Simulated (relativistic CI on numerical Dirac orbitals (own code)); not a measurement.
**Energy levels of Lv45+**

Calculated at this level of theory: Dirac-Coulomb-Breit CI, orbitals from a KLI potential per configuration, a model potential for QED, unscaled Slater integrals (own radial code, finite nucleus).

Configuration list (outside the closed core [Kr] 4d10 4f14): 5s2 5p6 5d3, 5s2 5p6 5d2 5f, 5s2 5p5 5d4, 5s2 5p6 5d2 5g, 5s2 5p6 5d2 6s, 5s 5p6 5d4, 5s2 5p6 5d 5f 6s, 5s2 5p6 5d2 6p, 5s 5p6 5d3 5f, 5s2 5p6 5d 5f 5g, 5s2 5p6 5d 5f2, 5s2 5p6 5f3, 5s2 5p6 5f2 5g, 5s2 5p6 5f2 6s, 5s2 5p6 5f2 6p, 5s2 5p6 5d 5g2, 5s2 5p6 5f 5g2, 5s2 5p6 5g3, 5s2 5p6 5g2 6s, 5s2 5p6 5g2 6p, 5s2 5p6 5d 6s2, 5s2 5p6 5f 6s2, 5s2 5p6 5g 6s2, 5s2 5p6 6s2 6p, 5p6 5d5, 5p5 5d6, 5s2 5p6 5d 5g 6s, 5s2 5p6 5f 5g 6s, 5s2 5p6 5g 6s 6p. Double excitations out of closed p, d and f shells are left out; levels of such configurations are missing from the list, as are those of other unlisted configurations, and high levels can miss mixing partners. These lack a partner that the ground configuration has and come out too high: 5s 5p6 5d3 5f.

The lowest level is 5s2 5p6 5d3 2D_3/2, with 43 % of that term; Hund's rules for 5s2 5p6 5d3 give 4F with J = 3/2, of which the calculation keeps J, while another term leads.

| No. | Configuration | Term | J | E (cm⁻¹) | % | Lifetime (s) | jj configuration (%) |
| --- | --- | --- | --- | --- | --- | --- | --- |
| 1 | 5s2 5p6 5d3 | 2D | 3/2 | 0 | 43 |  | 5d3/2^3 (100) |
| 2 | 5s2 5p6 5d3 | 4F | 5/2 | 380766 | 78 | 8.50e-07 | 5d3/2^2 5d5/2 (100) |
| 3 | 5s2 5p6 5d3 | 4P | 3/2 | 395083 | 38 | 1.10e-06 | 5d3/2^2 5d5/2 (100) |
| 4 | 5s2 5p6 5d3 | 4P | 1/2 | 411047 | 55 | 2.90e-06 | 5d3/2^2 5d5/2 (100) |
| 5 | 5s2 5p6 5d3 | 2H | 9/2 | 413464 | 50 |  | 5d3/2^2 5d5/2 (100) |
| 6 | 5s2 5p6 5d3 | 2G | 7/2 | 413583 | 50 | 2.01e-04 | 5d3/2^2 5d5/2 (99) |
| 7 | 5s2 5p6 5d3 | 2D | 5/2 | 480617 | 52 | 1.25e-05 | 5d3/2^2 5d5/2 (99) |
| 8 | 5s2 5p6 5d3 | 4F | 7/2 | 786412 | 73 | 5.07e-07 | 5d3/2 5d5/2^2 (100) |
| 9 | 5s2 5p6 5d3 | 4F | 9/2 | 803684 | 48 | 8.55e-07 | 5d3/2 5d5/2^2 (99) |
| 10 | 5s2 5p6 5d3 | 4P | 3/2 | 811731 | 40 | 4.69e-07 | 5d3/2 5d5/2^2 (100) |
| 11 | 5s2 5p6 5d3 | 2P | 1/2 | 820528 | 55 | 6.85e-07 | 5d3/2 5d5/2^2 (100) |
| 12 | 5s2 5p6 5d3 | 4P | 5/2 | 822046 | 49 | 7.91e-07 | 5d3/2 5d5/2^2 (99) |
| 13 | 5s2 5p6 5d3 | 2H | 11/2 | 832475 | 100 | 2.24e-06 | 5d3/2 5d5/2^2 (100) |
| 14 | 5s2 5p6 5d3 | 2F | 5/2 | 852769 | 45 | 1.38e-06 | 5d3/2 5d5/2^2 (99) |
| 15 | 5s2 5p6 5d3 | 2F | 7/2 | 852813 | 74 | 1.76e-06 | 5d3/2 5d5/2^2 (99) |
| 16 | 5s2 5p6 5d3 | 2D | 3/2 | 908305 | 85 | 1.07e-06 | 5d3/2 5d5/2^2 (99) |
| 17 | 5s2 5p6 5d3 | 2G | 9/2 | 1208170 | 47 | 4.51e-07 | 5d5/2^3 (100) |
| 18 | 5s2 5p6 5d3 | 2P | 3/2 | 1241534 | 46 | 4.38e-07 | 5d5/2^3 (99) |
| 19 | 5s2 5p6 5d3 | 2D | 5/2 | 1269353 | 57 | 3.98e-07 | 5d5/2^3 (99) |
| 20 | 5p5 5d4(3P) | 4P° | 3/2 | 1457351 | 20 | 4.03e-11 | 5p3/2^3 5d3/2^4 (98) |
| 21 | 5p5 5d4(3P) | 4D° | 5/2 | 1810497 | 28 | 4.29e-11 | 5p3/2^3 5d3/2^3 5d5/2 (98) |
| 22 | 5p5 5d4(5D) | 4P° | 1/2 | 1838958 | 27 | 2.60e-11 | 5p3/2^3 5d3/2^3 5d5/2 (99) |
| 23 | 5p5 5d4(1D) | 2F° | 7/2 | 1842975 | 24 | 4.66e-11 | 5p3/2^3 5d3/2^3 5d5/2 (97) |
| 24 | 5p5 5d4(3P) | 2D° | 3/2 | 1843715 | 26 | 4.78e-11 | 5p3/2^3 5d3/2^3 5d5/2 (98) |
| 25 | 5p5 5d4(3F) | 4F° | 9/2 | 1844663 | 27 | 5.15e-11 | 5p3/2^3 5d3/2^3 5d5/2 (98) |
| 26 | 5p5 5d4(3F) | 4G° | 11/2 | 1863582 | 30 | 1.02e-10 | 5p3/2^3 5d3/2^3 5d5/2 (99) |
| 27 | 5p5 5d4(1G) | 2G° | 7/2 | 1869062 | 22 | 3.25e-11 | 5p3/2^3 5d3/2^3 5d5/2 (97) |
| 28 | 5p5 5d4(1G) | 2F° | 5/2 | 1884591 | 24 | 4.19e-11 | 5p3/2^3 5d3/2^3 5d5/2 (98) |
| 29 | 5p5 5d4(3F) | 4D° | 3/2 | 1898875 | 22 | 3.02e-11 | 5p3/2^3 5d3/2^3 5d5/2 (96) |
| 30 | 5p5 5d4(3F) | 4D° | 5/2 | 1907966 | 24 | 3.65e-11 | 5p3/2^3 5d3/2^3 5d5/2 (97) |

Energies count from the lowest computed level; ° marks odd parity; lifetimes are radiative, by E1, M1, E2, M2, E3 decay to levels of this space only; some are left blank where a channel outside the calculation adds to the decay or the decay crosses a small, uncertain gap. Percentages are summed over parent terms; the parents shown are those of the largest component, closed shells are left out there. Filled j subshells are mostly left out of the jj labels.

The mean weight of the leading LS term, summed over parents, in these 30 levels is 45 %, and that of the leading jj configuration (from the same eigenvectors) 99 %, so jj coupling describes them better and the LS labels are nominal.

At this charge energies of transitions that change n are usually good to better than 1 %, and those within a shell (Δn = 0) to a few per cent.

LS names give the leading component of a level, which can be under half, so a name can repeat, a term be missing and a line seem to break the LS rules.

Cost: the run behind this took 4.2 s (wall time) on one thread of AMD EPYC 7R43 (Zen 3). The host was shared, so the time is rough.
